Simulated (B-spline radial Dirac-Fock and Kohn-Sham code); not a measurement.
Core and valence levels of Np⁸¹⁺

System: Np⁸¹⁺, configuration 1s2 2s2 2p6 3s2; nuclear rms radius 5.7436 fm (A = 237).

Level of theory: Dirac-Fock (average of configuration) total-energy differences with a finite nucleus, the Breit interaction including its frequency dependence, and self-energy and vacuum-polarisation corrections; a B-spline atomic structure program. Correlation and solid-state effects are left out. Energies are counted from the vacuum level.

All terms are in eV, carry their sign (relaxation lowers the binding energy) and add up to the binding energy; ⟨r⟩ is the mean radius of the orbital in the initial state.

```tsv
subshell	−ε (Koopmans)	relaxation	Gaunt	retardation	self-energy	vacuum polarisation	binding energy	⟨r⟩ (bohr)
K (1s)	127753.2	-31.31	-525.50	45.10	-358.02	90.76	126974.2	0.013
L1 (2s)	30352.2	-4.42	-62.33	4.31	-60.87	14.82	30243.7	0.055
L2 (2p1/2)	29622.9	-7.20	-106.49	8.54	-6.34	1.88	29513.2	0.044
L3 (2p3/2)	25463.0	-4.48	-64.31	15.50	-6.32	-0.36	25403.0	0.054
M1 (3s)	12345.9	-0.29	-16.92	1.90	-16.75	4.04	12317.9	0.134
```

For the deepest level, K (1s), the Breit terms make up -0.378 % of the binding energy, QED -0.210 % and orbital relaxation -0.025 %.

Spin-orbit splittings: 2p 4110.2 eV.

Going to the tabulated ground configuration of the next ion removes an electron from M1 (3s), computed at 12317.9 eV. NIST lists 12320 ± 160 eV as the ionisation energy of this species (theoretical), +2.12 eV from the computed value, within the stated uncertainty.
